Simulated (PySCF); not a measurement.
CNO, charge +1, singlet, at a GFN2-xTB geometry of the parent state (a state made from the parent by changing its charge); MP2/STO-3G run with PySCF.

The PySCF input:
```python
from pyscf import gto, scf, mp

mol = gto.M(
    atom='''
O    -0.00000000   -0.00000000   -1.11938575
C     0.00000000    0.00000000    0.04267568
N     0.00000000    0.00000000    1.24271884
''',
    basis='sto-3g',
    charge=1,
    verbose=4,
)

mf = scf.RHF(mol)
mf.kernel()

pt = mp.MP2(mf)
pt.kernel()
print('E(MP2) = %.10f' % pt.e_tot)
mf.analyze()
```

### Question
What does PySCF print? Leave out banner, timings and long lists.

### Answer

```
PySCF version 2.14.0

[INPUT] verbose = 4
[INPUT] num. atoms = 3
[INPUT] num. electrons = 20
[INPUT] charge = 1
[INPUT] spin (= nelec alpha-beta = 2S) = 0
[INPUT] symmetry False subgroup None
[INPUT] Mole.unit = angstrom
[INPUT] Symbol           X                Y                Z      unit          X                Y                Z       unit  Magmom
[INPUT]  1 O      0.000000000000   0.000000000000  -1.119385750000 AA    0.000000000000   0.000000000000  -2.115332495241 Bohr   0.0
[INPUT]  2 C      0.000000000000   0.000000000000   0.042675680000 AA    0.000000000000   0.000000000000   0.080645347380 Bohr   0.0
[INPUT]  3 N      0.000000000000   0.000000000000   1.242718840000 AA    0.000000000000   0.000000000000   2.348398257437 Bohr   0.0

nuclear repulsion = 52.9242398596684
number of shells = 9
number of NR pGTOs = 45
number of NR cGTOs = 15
basis = sto-3g
ecp = {}

******** <class 'pyscf.scf.hf.RHF'> ********
method = RHF
initial guess = minao
damping factor = 0
level_shift factor = 0
DIIS = <class 'pyscf.scf.diis.CDIIS'>
diis_start_cycle = 1
diis_space = 8
diis_damp = 0
SCF conv_tol = 1e-09
SCF conv_tol_grad = None
SCF max_cycles = 50
direct_scf = True
direct_scf_tol = 1e-13
Set gradient conv threshold to 3.16228e-05
Initial guess from minao.
init E= -165.523028487122

WARN: HOMO -0.250056015564327 == LUMO -0.250056015564323

cycle= 1 E= -164.356601743821  delta_E= 1.17  |g|= 0.611  |ddm|= 2.97
  HOMO = -0.772033400739494  LUMO = -0.410603866975536  gap/eV = 9.83500
cycle= 2 E= -164.399028462789  delta_E= -0.0424  |g|= 0.56  |ddm|= 1.14
  HOMO = -0.813185175212839  LUMO = -0.404205145781272  gap/eV = 11.12891
cycle= 3 E= -164.480246661032  delta_E= -0.0812  |g|= 0.0693  |ddm|= 0.565
  HOMO = -0.822326839897234  LUMO = -0.395036195273185  gap/eV = 11.62717
cycle= 4 E= -164.483274038858  delta_E= -0.00303  |g|= 0.0363  |ddm|= 0.131
  HOMO = -0.821660532561109  LUMO = -0.387155217682284  gap/eV = 11.82349
cycle= 5 E= -164.484263049867  delta_E= -0.000989  |g|= 0.0148  |ddm|= 0.0757
  HOMO = -0.8238804603244  LUMO = -0.386551387183419  gap/eV = 11.90033
cycle= 6 E= -164.484566538507  delta_E= -0.000303  |g|= 0.00534  |ddm|= 0.0573
  HOMO = -0.824034796601573  LUMO = -0.386708475317796  gap/eV = 11.90026
cycle= 7 E= -164.484604508676  delta_E= -3.8e-05  |g|= 0.0012  |ddm|= 0.0207
  HOMO = -0.823950966038601  LUMO = -0.386899213802868  gap/eV = 11.89278
cycle= 8 E= -164.484607466363  delta_E= -2.96e-06  |g|= 0.000242  |ddm|= 0.00746
  HOMO = -0.823927132657395  LUMO = -0.386939448490252  gap/eV = 11.89104
cycle= 9 E= -164.48460751064  delta_E= -4.43e-08  |g|= 2.8e-05  |ddm|= 0.000939
  HOMO = -0.823931475527845  LUMO = -0.386931259443916  gap/eV = 11.89138
cycle= 10 E= -164.484607511335  delta_E= -6.95e-10  |g|= 6.52e-06  |ddm|= 0.000121
  HOMO = -0.823931555193611  LUMO = -0.386931978736806  gap/eV = 11.89136
Extra cycle  E= -164.484607511357  delta_E= -2.2e-11  |g|= 2.79e-06  |ddm|= 1.35e-05
converged SCF energy = -164.484607511357

******** <class 'pyscf.mp.mp2.RMP2'> ********
nocc = 10, nmo = 15
E(RMP2) = -164.666377360813  E_corr = -0.181769849455539
E(SCS-RMP2) = -164.665308833839  E_corr = -0.180701322481599
E_corr(same-spin) = -0.043179804075055
E_corr(oppo-spin) = -0.138590045380484
E(MP2) = -164.6663773608
**** SCF Summaries ****
Total Energy =                        -164.484607511357012
Nuclear Repulsion Energy =              52.924239859668418
One-electron Energy =                 -320.632176850845440
Two-electron Energy =                  103.223329479819981
Two-electron Coulomb Energy =          122.666737805332986
DFT Exchange-Correlation Energy =      -19.443408325513005
HOMO-LUMO gap [eV] =                    11.891364165542626
**** MO energy ****
MO #1   energy= -21.0049476200692  occ= 2
MO #2   energy= -15.976158397821   occ= 2
MO #3   energy= -11.6932704653512  occ= 2
MO #4   energy= -1.88724661020954  occ= 2
MO #5   energy= -1.63717506372462  occ= 2
MO #6   energy= -1.1025044986955   occ= 2
MO #7   energy= -1.05211265419814  occ= 2
MO #8   energy= -0.965505569098876 occ= 2
MO #9   energy= -0.949906511811896 occ= 2
MO #10  energy= -0.823931555193611 occ= 2
MO #11  energy= -0.386931978736806 occ= 0
MO #12  energy= -0.0849329593094283 occ= 0
MO #13  energy= -0.0111906440334623 occ= 0
MO #14  energy= 0.150389368987524  occ= 0
MO #15  energy= 0.906245782555442  occ= 0
 ** Mulliken pop on meta-lowdin orthogonal AOs  **
 ** Mulliken pop  **
pop of  0 O 1s            1.99990
pop of  0 O 2s            1.73248
pop of  0 O 2px           1.71774
pop of  0 O 2py           0.82542
pop of  0 O 2pz           1.40448
pop of  1 C 1s            1.99997
pop of  1 C 2s            0.90959
pop of  1 C 2px           0.78641
pop of  1 C 2py           1.02337
pop of  1 C 2pz           0.93379
pop of  2 N 1s            1.99990
pop of  2 N 2s            1.69415
pop of  2 N 2px           1.47841
pop of  2 N 2py           0.16865
pop of  2 N 2pz           1.32573
 ** Mulliken atomic charges  **
charge of    0O =      0.31998
charge of    1C =      0.34687
charge of    2N =      0.33315

WARN: System has nonzero charge 1; the dipole moment is origin-dependent.
Location of origin: [0. 0. 0.]

Dipole moment(X, Y, Z, Debye): -0.00000, -0.00000,  0.09677
```
